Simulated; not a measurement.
Reactions of `C#CNC`.

Program: an electronic-structure code. Geometries: PBE0-D4/def2-TZVP. ΔE: electronic, gas phase. CBS: MP2 limit from def2 TZ/QZ plus the TZ coupled-cluster correction, frozen cores. This one scheme is used for every species, atoms too. Functionals use def2-TZVPP. No spin–orbit coupling; open shells (•) take unrestricted orbitals. Spin–orbit coupling would lower the free atoms: a little for C. For Se outer-core shells are correlated without core-valence functions, so the limit isn't a true one: a few kJ/mol of doubt a bond, and 10 to 20 or more in all where bonds break to atoms. Scalar relativity is left out up to krypton. One conformer a species, not always the lowest.

```json
{"reaction": "`C#CNC` + `C[SiH2]BS` → `C#CSB[SiH2]C` + CH₃NH₂", "ωB97X-V (kcal/mol)": "9.5", "CCSD(T)/CBS(def2) (kcal/mol)": "6.4"}
{"reaction": "`C#CNC` → 3 C• + 5 H• + N•", "ωB97X-V (kcal/mol)": "862.5", "CCSD(T)/CBS(def2) (kcal/mol)": "859.8"}
{"reaction": "`C#CNC` → `C#CN` + `[CH2]` (triplet)", "ωB97X-V (kcal/mol)": "100.2", "CCSD(T)/CBS(def2) (kcal/mol)": "97.1"}
{"reaction": "`C#CNC` + `CC[SeH]` → `CC[Se]C` + `C#CN`", "ωB97X-V (kcal/mol)": "-5.8", "CCSD(T)/CBS(def2) (kcal/mol)": "-6.9"}
{"reaction": "`C#CNC` → `CN1C=C1`", "ωB97X-V (kcal/mol)": "35.6", "CCSD(T)/CBS(def2) (kcal/mol)": "36.7"}
{"reaction": "`C#CNC` → `CC1=CN1`", "ωB97X-V (kcal/mol)": "23.6", "CCSD(T)/CBS(def2) (kcal/mol)": "24.9"}
{"reaction": "`C#CNC` → `C=C=NC`", "ωB97X-V (kcal/mol)": "-17.4", "CCSD(T)/CBS(def2) (kcal/mol)": "-15.4"}
{"reaction": "`C#CNC` + `O=CO` → `C#COC=O` + CH₃NH₂", "ωB97X-V (kcal/mol)": "18.8", "CCSD(T)/CBS(def2) (kcal/mol)": "18.3"}
{"reaction": "`C#CNC` + `COC=O` → `CCOC=O` + `C#CN`", "ωB97X-V (kcal/mol)": "-9.2", "CCSD(T)/CBS(def2) (kcal/mol)": "-9.8"}
```

Largest T1 diagnostic: 0.016, for `O=CO`.

Wall-clock times of runs on species here (3 to 13 atoms): PBE0-D4/def2-TZVPP single point (15 runs), 0.5 to 11 s each; PBE0-D4/def2-TZVP vibrational analysis (13 runs), 1.9 s to 4.9 min each. They ran on 2 to 4 threads of various AMD EPYC, Arm Neoverse and Intel Xeon processors (where recorded). Some hosts were shared, so the times are rough. The program was a development build.
